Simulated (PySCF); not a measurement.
C$_{2}$H$_{4}$F$_{2}$InN (SMILES CC#N.[F][InH][F]), singlet, at a GFN2-xTB geometry (such geometries of metal compounds can be far from the true shape) (all electrons, no relativity); CASSCF(4,5)+NEVPT2/STO-3G in PySCF.

PySCF was given this input:
```python
from pyscf import gto, scf, mcscf, mrpt
import numpy

mol = gto.M(
    atom='''
In    0.35782414   -0.80879723    0.06764374
H     1.43443112   -1.94155256   -0.45644967
F     0.63309484    0.30736918    1.65170778
F    -1.57209278   -0.93776486   -0.19994906
C    -1.16078979    2.99751990   -0.34273893
C    -0.32131657    1.95862707   -0.82058693
N     0.35783009    1.10878647   -1.18890828
H    -2.10024427    2.99645552   -0.89531635
H    -0.66978618    3.96543781   -0.43778086
H    -1.35897462    2.78589717    0.71148868
''',
    basis='sto-3g',
    verbose=4,
)

mf = scf.RHF(mol)
mf.kernel()
mc = mcscf.CASSCF(mf, 5, 4)
mc.fix_spin_(ss=0.0)
mc.kernel()
occ = numpy.linalg.eigvalsh(mc.fcisolver.make_rdm1(mc.ci, mc.ncas, mc.nelecas))[::-1]
ss = mc.fcisolver.spin_square(mc.ci, mc.ncas, mc.nelecas)[0]
print('natural occupations', occ.round(4), ' <S^2>', round(ss, 4))
e2 = mrpt.NEVPT(mc).kernel()
print('E(NEVPT2) = %.10f' % (mc.e_tot + e2))
```

It wrote (shortened):

```
PySCF version 2.14.0

[INPUT] verbose = 4
[INPUT] num. atoms = 10
[INPUT] num. electrons = 90
[INPUT] charge = 0
[INPUT] spin (= nelec alpha-beta = 2S) = 0
[INPUT] symmetry False subgroup None
[INPUT] Mole.unit = angstrom
[INPUT] Symbol           X                Y                Z      unit          X                Y                Z       unit  Magmom
[...]
nuclear repulsion = 581.613844543303
number of shells = 30
number of NR pGTOs = 168
number of NR cGTOs = 56
basis = sto-3g
ecp = {}

******** <class 'pyscf.scf.hf.RHF'> ********
method = RHF
initial guess = minao
damping factor = 0
level_shift factor = 0
DIIS = <class 'pyscf.scf.diis.CDIIS'>
diis_start_cycle = 1
diis_space = 8
diis_damp = 0
SCF conv_tol = 1e-09
SCF conv_tol_grad = None
SCF max_cycles = 50
direct_scf = True
direct_scf_tol = 1e-13
Set gradient conv threshold to 3.16228e-05
Initial guess from minao.
init E= -5994.58584942989
[...]
cycle= 1 E= -6009.51677663804  delta_E= -14.9  |g|= 0.802  |ddm|= 3.92
[...]
cycle= 2 E= -6009.72823997682  delta_E= -0.211  |g|= 0.603  |ddm|= 1.71
[...]
cycle= 3 E= -6009.8174822959  delta_E= -0.0892  |g|= 0.105  |ddm|= 0.674
[...]
cycle= 4 E= -6009.8228251195  delta_E= -0.00534  |g|= 0.0261  |ddm|= 0.181
[...]
cycle= 5 E= -6009.82327735346  delta_E= -0.000452  |g|= 0.00579  |ddm|= 0.0696
[...]
cycle= 6 E= -6009.8233085521  delta_E= -3.12e-05  |g|= 0.00157  |ddm|= 0.0189
[...]
cycle= 7 E= -6009.82331135285  delta_E= -2.8e-06  |g|= 0.000516  |ddm|= 0.00564
[...]
cycle= 8 E= -6009.82331173114  delta_E= -3.78e-07  |g|= 0.000237  |ddm|= 0.00169
[...]
cycle= 9 E= -6009.82331182667  delta_E= -9.55e-08  |g|= 6.75e-05  |ddm|= 0.00106
[...]
cycle= 10 E= -6009.82331183382  delta_E= -7.15e-09  |g|= 1.69e-05  |ddm|= 0.00031
[...]
cycle= 11 E= -6009.82331183412  delta_E= -2.98e-10  |g|= 4.17e-06  |ddm|= 5.94e-05
[...]
Extra cycle  E= -6009.82331183411  delta_E= 1e-11  |g|= 2.14e-06  |ddm|= 9.72e-06
converged SCF energy = -6009.82331183411

******** <class 'pyscf.mcscf.mc1step.CASSCF'> ********
CAS (2e+2e, 5o), ncore = 43, nvir = 8
max_cycle_macro = 50
max_cycle_micro = 4
conv_tol = 1e-07
conv_tol_grad = None
orbital rotation max_stepsize = 0.02
orbital rotation threshold for CI restart = 0.01
augmented hessian ah_max_cycle = 30
augmented hessian ah_conv_tol = 1e-12
augmented hessian ah_linear dependence = 1e-14
augmented hessian ah_level shift = 1e-08
augmented hessian ah_start_tol = 2.5
augmented hessian ah_start_cycle = 3
augmented hessian ah_grad_trust_region = 3
[...]
CASCI E = -6009.82474813924  S^2 = 0.0000000
CASSCF energy = -6009.84884745608
CASCI E = -6009.84884745608  E(CI) = -5.89420360520944  S^2 = 0.0000000
[...]
2 F 2pz          0.60009   0.65512   0.39868  -0.12945  -0.00153
3 F 1s           0.00004  -0.00015   0.00053   0.00061   0.00151
3 F 2s          -0.00811   0.01159  -0.02687  -0.04030  -0.08826
3 F 2px         -0.02619   0.07681  -0.08051  -0.07926  -0.22978
3 F 2py          0.05757   0.06026  -0.04836   0.11623  -0.00773
3 F 2pz         -0.04184   0.10075  -0.09737  -0.12482  -0.01404
4 C 1s          -0.00006  -0.00005   0.00013  -0.00042   0.00005
4 C 2s           0.00443   0.00332  -0.00799   0.02283  -0.00237
4 C 2px         -0.00078   0.00292  -0.00593   0.02157   0.05297
4 C 2py         -0.00507  -0.00387   0.00899  -0.02238   0.05009
4 C 2pz          0.00690  -0.00239   0.00314  -0.01115   0.00969
5 C 1s          -0.00011  -0.00020   0.00040   0.00025   0.00005
5 C 2s          -0.00304   0.00044   0.00117  -0.03435   0.00179
5 C 2px          0.00153   0.00786  -0.01547  -0.05898   0.51270
5 C 2py         -0.01251  -0.01673   0.02804  -0.10352   0.39337
5 C 2pz          0.01475   0.05026  -0.08658   0.16487   0.03427
6 N 1s          -0.00051  -0.00045   0.00107  -0.00277   0.00025
6 N 2s           0.02676   0.03089  -0.05320   0.19489  -0.03181
6 N 2px          0.01055   0.00439  -0.00083   0.06790  -0.46478
6 N 2py          0.00788  -0.02740   0.03430  -0.08823  -0.31768
6 N 2pz         -0.00960   0.01848  -0.01015  -0.02883  -0.05336
7 H 1s           0.00109   0.00596  -0.01104   0.00599   0.15506
8 H 1s           0.00034   0.00186  -0.00316   0.02695  -0.19424
9 H 1s          -0.00172  -0.01003   0.02107  -0.05444   0.04318
<CAS-nat-orb|mo-hf>  44     42       0.64924023
<CAS-nat-orb|mo-hf>  44     43       0.69560397
<CAS-nat-orb|mo-hf>  45     44       0.64123966
<CAS-nat-orb|mo-hf>  45     45       0.46847487
<CAS-nat-orb|mo-hf>  46     48       0.51759510
<CAS-nat-orb|mo-hf>  46     49       0.48460838
<CAS-nat-orb|mo-hf>  46     50       0.60768892
<CAS-nat-orb|mo-hf>  47     46       0.60224756
<CAS-nat-orb|mo-hf>  47     48       0.69868278
<CAS-nat-orb|mo-hf>  48     46      -0.44762273
<CAS-nat-orb|mo-hf>  48     47       0.80714110
Sr    (-1)',   E = -0.00001004303106
Si    (+1)',   E = -0.00095586811270
Sijrs (0)  ,   E = -0.13414629788446
Sijr  (+1) ,   E = -0.07563703705639
Srsi  (-1) ,   E = -0.00115359548892
Srs   (-2) ,   E = -0.00002323661957
Sij   (+2) ,   E = -0.01769981991350
Sir   (0)' ,   E = -0.00400101101417
Nevpt2 Energy = -0.233626909120781
E(NEVPT2) = -6010.0824743652
```
